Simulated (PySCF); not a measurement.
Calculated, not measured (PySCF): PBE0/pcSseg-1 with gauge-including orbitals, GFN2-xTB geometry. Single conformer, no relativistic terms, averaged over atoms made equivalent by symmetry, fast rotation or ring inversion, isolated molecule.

Chemical shifts δ = σref − σ; 1H (σref 31.72) and 13C (σref 186.93) vs TMS, all at this level. Shifts are as computed. Against solution values, carbons near 30 ppm lie about +3 ppm off and those near 130 ppm about +5 ppm. Of 1211 compounds with measured shifts, 218 miss one by over three times the rms of a fit or turn the order of signals round; such compounds aren't used in these exercises. OH and NH positions are gas-phase values without hydrogen bonding to other molecules.

Q: Order these molecules by the shift of their most deshielded carbon-bound hydrogen, lowest δ first.
A. C=NC(=O)[C@@H]([SiH3])C(C)C
B. C#C/C=C1C=C\1CC
C. C=CO[Si@H](O)O[SiH3]
D. C#C[C@@H]1CC[C@H]1C#C
E. OCCO

A: D (3.03 ppm, hydrogen on a propargylic sp3 CH), E (4.00 ppm, hydrogen on an sp3 CH2 bonded to O), C (6.49 ppm, hydrogen on an alkene carbon bearing oxygen), A (7.53 ppm, hydrogen on a C=N carbon), B (7.98 ppm, hydrogen on an alkene CH).

Q: Order these molecules by the shift of their most shielded carbon, lowest δ first.
A. OCCO
B. C#C[C@@H]1CC[C@H]1C#C
C. C#C/C=C1C=C\1CC
D. C=CO[Si@H](O)O[SiH3]

A: C (12.8 ppm, methyl carbon), B (26.9 ppm, sp3 CH2 in a ring), A (68.7 ppm, sp3 CH2 bonded to O), D (98.3 ppm, β carbon of an enol-ether or enamine type C=C).

Q: How many 13C and 1H signals does each give (equivalence by symmetry and fast rotation, but not about amide C–N or C=N bonds)? `C#C[C@@H]1CC[C@H]1C#C`, `OCCO`, `C=NC(=O)[C@@H]([SiH3])C(C)C`, `C=CO[Si@H](O)O[SiH3]`, `C#C/C=C1C=C\1CC`

A: C#C[C@@H]1CC[C@H]1C#C: 4 C, 4 H; OCCO: 1 C, 2 H; C=NC(=O)[C@@H]([SiH3])C(C)C: 6 C, 7 H; C=CO[Si@H](O)O[SiH3]: 2 C, 6 H; C#C/C=C1C=C\1CC: 8 C, 5 H.

Timing: 5 timed runs behind this (PBE0/pcSseg-1 NMR shielding; inputs of 10 to 22 atoms) took 4.4 to 59 s of wall time each (median 39 s), on one thread of Arm Neoverse N1 or Arm Neoverse V1 (where recorded). Some hosts were shared, so the times are rough.
